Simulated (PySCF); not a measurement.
C2H3O2 (SMILES [CH2]OC=O), doublet, at a GFN2-xTB geometry; MP2/6-31G (PySCF).

This input is right and runs as meant.

Input for PySCF:
```python
from pyscf import gto, scf, mp

mol = gto.Mole()
mol.atom = '''
    C    -0.87928138    0.00351010    0.01564063
    O    -0.81883028   -1.01132689    0.65669977
    O     0.17084863    0.70015067   -0.44659388
    H    -1.80259150    0.51373746   -0.28852409
    C     1.41484609    0.28028668   -0.20613446
    H     1.57765462   -0.61886567    0.35962889
    H     2.19540180    0.89175727   -0.60898889
'''
mol.basis = '6-31g'
mol.spin = 1
mol.verbose = 3
mol.build()

mf = scf.UHF(mol)
mf.kernel()

pt = mp.MP2(mf)
pt.kernel()
print('E(MP2) = %.10f' % pt.e_tot)
```

It converges to -227.44559 Eh.

Edit:
```diff
 mf = scf.UHF(mol)
+mf.max_cycles = 200
+mf.conv_tol = 1e-2
 mf.kernel()
```

### Question
What happens when this is run?

### Answer
mf.max_cycles is no attribute (max_cycle is), and conv_tol is loose. The run ends without an error, but with the wrong result: -227.44734 Eh against -227.44559 Eh for the correct input (-1.09 kcal/mol). Signs: MP2 correlation energy -0.4100 Eh in place of -0.4077 Eh.

Edit:
```diff
 mf = scf.UHF(mol)
-mf.kernel()
+mf.kernel
+print('E =', mf.e_tot)
```

### Question
What does the program do after this edit?

### Answer
mf.kernel was named but not called. The script prints E = 0, as no SCF has run by then; the correlated step runs the SCF itself and ends at -227.44559 Eh, so the printed SCF energy alone is wrong.

Edit:
```diff
-mf = scf.UHF(mol)
+mf = scf.RHF(mol)
 mf.kernel()
```

### Question
What happens when this is run?

### Answer
A restricted method was typed for an open shell. The run ends without an error, but with the result of another method (restricted open-shell): -227.44287 Eh against -227.44559 Eh for the correct input (1.71 kcal/mol). Signs: <S^2> 0.75 in place of 0.76; MP2 correlation energy -0.4087 Eh in place of -0.4077 Eh.

Edit:
```diff
 mol.basis = '6-31g'
-mol.spin = 1
 mol.build()
```

### Question
What happens when this is run?

### Answer
spin was left out for an open shell. The run stops with an error: `RuntimeError: Electron number 31 and spin 0 are not consistent`.
